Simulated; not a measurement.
All-electron atom: Tl3+ in [Kr] 4d10 4f14 5p6 5d10 6s2 (not the ground configuration). All-electron calculation, Dirac Kohn-Sham, PBE, spin-unpolarised, spherical densities, finite nucleus; Fermi nuclear charge, rms radius 5.4759 fm. Program: a radial shooting solver on a logarithmic mesh with Libxc functionals.

Unscreened Slater integrals over Kohn-Sham orbitals (eV). Large and small components are both included. Empty in this configuration: 5s1/2.

integral           value
F0(6s1/2,6s1/2)   11.817
F0(6s1/2,5d5/2)   13.831
G2(6s1/2,5d5/2)   3.0007
F0(6s1/2,5d3/2)   13.914
G2(6s1/2,5d3/2)   2.7635
F0(6s1/2,5p3/2)   14.396
G1(6s1/2,5p3/2)   1.2923
F0(6s1/2,5s1/2)   14.680
G0(6s1/2,5s1/2)  0.69767
F0(5d5/2,5d5/2)   19.228
F2(5d5/2,5d5/2)   10.121
F4(5d5/2,5d5/2)   6.7888
F0(5d5/2,5d3/2)   19.509
F2(5d5/2,5d3/2)   10.262
G2(5d5/2,5d3/2)   10.246
G4(5d5/2,5d3/2)   6.8757
F0(5d5/2,5p3/2)   21.249
F2(5d5/2,5p3/2)   10.882
G1(5d5/2,5p3/2)   13.404
G3(5d5/2,5p3/2)   8.3662
F0(5d5/2,5s1/2)   22.290
G2(5d5/2,5s1/2)   8.8181
F0(5d3/2,5d3/2)   19.806
F2(5d3/2,5d3/2)   10.427
F0(5d3/2,5p3/2)   21.650
F2(5d3/2,5p3/2)   11.205
G1(5d3/2,5p3/2)   13.987
G3(5d3/2,5p3/2)   8.7333
F0(5d3/2,5s1/2)   22.772
G2(5d3/2,5s1/2)   9.4734
F0(5p3/2,5p3/2)   24.211
F2(5p3/2,5p3/2)   13.077
F0(5p3/2,5s1/2)   25.912
G1(5p3/2,5s1/2)   16.906
F0(5s1/2,5s1/2)   28.185

The calculation behind this took 0.18 s on one thread (processor not recorded).
